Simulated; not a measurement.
Input:

Input:
```yaml
crystal:
  periodic: [false, false, false]
  atoms:
    - {symbol: Cl, position_ang: [-0.00000000, -0.00000000, -1.71953890]}
    - {symbol: Br, position_ang: [0.00000000, 0.00000000, 0.83520461]}
basis:
  gaussian:
    orbitals: STO-3G
hamiltonian:
  xc: {name: PBE0}
magnetization: {spin_polarized: true, initial_magnetization: 2}
```

**Question.** Predict the final energy.

**Answer.** -3000.75167 Eh (PBE0/STO-3G) for the unrestricted triplet (⟨S²⟩ = 2.00), an excited state of BrCl, whose ground state is a closed-shell singlet. The basis has 27 functions.
